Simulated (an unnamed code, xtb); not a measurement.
One start, two levels: Ge2H6O2 (intended: SMILES [OH][GeH]([OH])[GeH3]), bond O1-Ge2 stretched by 0.5 A.

```xyz
10

O      0.9773    -2.3423    -0.2730
Ge     0.1306    -0.4094     0.6131
O     -1.5217    -0.7088     1.2294
Ge     0.0545     1.2766    -1.0837
H      1.0223    -2.9679     0.4933
H      1.0382     0.0688     1.7752
H     -1.8138     0.1656     1.5910
H     -0.8504     0.7955    -2.2465
H      1.4869     1.5382    -1.6150
H     -0.5239     2.5836    -0.4839
```
Charge 0, spin multiplicity 1.

With GFN2-xTB (xtb) the first stationary point (minimum) lies 34.5 kcal/mol below the start; the intended bonds are there; point group C1.

### Question
What does PBE-D3(BJ)/def2-TZVP, restricted (unnamed code) give from the same start?

### Answer
The same connectivity: the first stationary point (minimum) lies 33.3 kcal/mol below the start; the intended bonds are there; point group C1.
Distances (Å): O1–Ge2 1.803, O1–H5 0.973, Ge2–O3 1.812, Ge2–Ge4 2.432, Ge2–H6 1.564, O3–H7 0.971, Ge4–H8 1.543, Ge4–H9 1.545, Ge4–H10 1.546; angles (°): Ge2–O1–H5 110.6, O1–Ge2–O3 107.4, O1–Ge2–Ge4 104.5, O1–Ge2–H6 110.3, O3–Ge2–Ge4 109.9, O3–Ge2–H6 106.6, Ge4–Ge2–H6 117.7, Ge2–O3–H7 110.5, Ge2–Ge4–H8 109.3, Ge2–Ge4–H9 110.0, Ge2–Ge4–H10 109.2, H8–Ge4–H9 109.8, H8–Ge4–H10 109.5, H9–Ge4–H10 109.0.  Bonds are judged by distance (1.2 times the sum of covalent radii, 1.32 for bridging hydrogen, 1.5 where pieces are held stiffly; atoms across a flat four-ring of two O, N, S or halogen bridges, and doubly bridged s-block atoms, are not joined).
